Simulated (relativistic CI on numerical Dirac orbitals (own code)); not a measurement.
## Line list: Forbidden lines, Hs XXVI

Calculated at this level of theory: Dirac-Coulomb-Breit CI, orbitals from a KLI potential per configuration, model QED (radiative potential, 1s self-energy scaled to tabulated hydrogen-like ionisation energies), unscaled Slater integrals (own radial code, finite nucleus).

CI space (outside the closed core [Xe] 4f14 5d10): 5f³6s², 5f⁵, 5f⁴6s, 5f³6s6p, 5f²6s²6p, 5f⁴6p, 5f²6s²5g, 5f²6s6p², 5f²6s²6d, 5f6s²6p6d, 5f²6s²7s, 5f²6s²6f, 5f6s²6p², 5f6s6p³, 6s²6p³, 6s²5g6p², 6s²6p²6d, 6s²6p²7s. Double excitations out of closed p, d and f shells are left out; levels of such configurations are missing from the list, as are those of other unlisted configurations, and high levels can miss mixing partners.

```tsv
λ vac (Å)	Lower	Upper	Type	A (s⁻¹)	E lower (cm⁻¹)	E upper (cm⁻¹)
1318.4	5f⁴6s ⁶I7/2 [2]	5f⁴6s ²G7/2 [37]	M1	5.88e+02	22277.6	98125.9
1460.6	5f³6s² ⁴I°9/2 [1]	5f³6s² ²G°7/2 [15]	M1	3.63e+02	0.0	68465.8
1564.1	5f⁴6s ⁶I7/2 [2]	5f⁴6s ⁴I9/2 [24]	M1	4.70e+02	22277.6	86210.2
1586.3	5f⁴6s ⁶I9/2 [4]	5f⁴6s ²G7/2 [37]	M1	9.67e+02	35086.9	98125.9
1602.4	5f³6s² ²D°3/2 [3]	5f³6s² ⁴D°5/2 [28]	M1	7.62e+02	26517.2	88921.9
1732.7	5f³6s² ⁴I°9/2 [1]	5f³6s² ²G°9/2 [9]	M1	1.67e+03	0.0	57714.4
1766.4	5f³6s² ⁴I°11/2 [6]	5f³6s² ⁴I°13/2 [38]	M1	3.71e+03	42314.0	98926.7
1835.8	5f⁴6s ⁶I7/2 [2]	5f⁴6s ⁴G7/2 [17]	M1	1.48e+03	22277.6	76750.9
1836.2	5f⁴6s ⁶I9/2 [4]	5f⁴6s ⁴K11/2 [30]	M1	4.58e+02	35086.9	89546.7
1862.2	5f³6s² ²G°9/2 [9]	5f³6s² ²H°9/2 [47]	M1	2.16e+03	57714.4	111415.7
1956.1	5f⁴6s ⁶I9/2 [4]	5f⁴6s ⁴I9/2 [24]	M1	1.21e+03	35086.9	86210.2
2124.1	5f³6s² ⁴G°5/2 [5]	5f³6s² ⁴D°5/2 [28]	M1	8.35e+02	41843.3	88921.9
2180.3	5f⁴6s ⁶I7/2 [2]	5f⁴6s ⁶I9/2 [14]	M1	1.55e+03	22277.6	68142.2
2328.3	5f³6s² ²G°7/2 [15]	5f³6s² ²H°9/2 [47]	M1	7.97e+02	68465.8	111415.7
2363.3	5f³6s² ⁴I°9/2 [1]	5f³6s² ⁴I°11/2 [6]	M1	2.42e+03	0.0	42314.0
2497.7	5f³6s² ²D°3/2 [3]	5f³6s² ⁴S°3/2 [13]	M1	1.03e+03	26517.2	66553.4
2502.1	5f³6s² ²D°3/2 [3]	5f³6s² ⁴F°5/2 [12]	M1	1.11e+03	26517.2	66484.3
2722.3	5f³6s² ⁴G°5/2 [5]	5f³6s² ⁴G°7/2 [20]	M1	1.42e+03	41843.3	78576.8
2986.0	5f⁴6s ⁴F5/2 [8]	5f⁴6s ⁶F7/2 [25]	M1	1.39e+03	53397.8	86887.5
3664.7	5f⁴6s ⁶I9/2 [4]	5f⁴6s ⁶I11/2 [10]	M1	1.30e+03	35086.9	62374.2
```

Terms are leading LS components. Brackets give the number of a level in order of energy, since labels repeat. The list gives strong lines, with weight on those to low levels, among the lowest 200 of 2654 levels, so that lines to higher ones, which can be the strongest, are missing. Levels whose partners in the same complex of configurations lie outside the list can be far off, and so can their lines. Rates are taken at the computed energies, electric ones in the length gauge.

At this charge transitions that keep the count of f electrons are usually good to a few per cent. Terms inside the open d or f shell come out 10 to 20 % too wide with unscaled integrals. Levels that differ in their count of f electrons can be misplaced by several ten thousand cm⁻¹, since the correlation energy of f electrons is missing or only estimated; rates across such gaps can be off by orders of magnitude.

LS names give the leading component of a level, which can be under half, so a name can repeat, a term be missing and a line seem to break the LS rules.

The run behind this took 2.9 s of wall time on one thread of Intel Xeon Platinum 8375C (Ice Lake). The host was shared, so the time is rough.
